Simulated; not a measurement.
Reactions of BrH3O3Sn (`[OH][Sn]([OH])([OH])[Br]`).

Program: an electronic-structure code. Geometries: PBE0-D4/def2-TZVP. ΔE: electronic, gas phase. CCSD(T)/CBS is the MP2 limit (def2-TZVPP, def2-QZVPP) plus CCSD(T) − MP2 in def2-TZVPP, frozen cores. This one scheme is used for every species. Functionals use def2-TZVPP. B3LYP here is the variant with VWN-RPA as its local correlation; programs differ in this. def2 core potentials past Kr. For Br, Ge, Mg, Sn outer-core shells are correlated without core-valence functions, which leaves a few kJ/mol of doubt a bond. Scalar relativity is left out up to krypton. One conformer a species, not always the lowest.

| reaction | CCSD(T)/CBS(def2) (kcal/mol) |
| --- | --- |
| `[OH][Sn]([OH])([OH])[Br]` + `[OH][Ge][Cl]` → `[OH][Sn]([OH])([OH])[OH]` + `[Cl][Ge][Br]` | 10.1 |
| `[OH][Sn]([OH])([OH])[Br]` + `[F][Mg][Cl]` → `[OH][Sn]([OH])([OH])[F]` + `[Cl][Mg][Br]` | 4.8 |
| `[OH][Sn]([OH])([OH])[Br]` + `Cc1ccc[nH]1` → `[CH3][Sn]([OH])([OH])[OH]` + `Brc1ccc[nH]1` | ? |
| `[OH][Sn]([OH])([OH])[Br]` + H–F → `[OH][Sn]([OH])([OH])[F]` + HBr | 12.6 |

Fill in the missing values. (An estimate is asked.)

The program gave: `[OH][Sn]([OH])([OH])[Br]` + `Cc1ccc[nH]1` → `[CH3][Sn]([OH])([OH])[OH]` + `Brc1ccc[nH]1`: +30.7 kcal/mol.

Largest T1 diagnostic: 0.015, for `[OH][Sn]([OH])([OH])[F]`.

Wall times of runs on species here (2 to 13 atoms): PBE0-D4/def2-TZVPP single point (12 runs), 0.15 to 12 s each; PBE0-D4/def2-TZVP vibrational analysis (12 runs), 1.2 s to 6.7 min each. They ran on 2 to 4 threads of various AMD EPYC, Arm Neoverse and Intel Xeon processors (where recorded). Some hosts were shared, so the times are rough. The program was a development build.
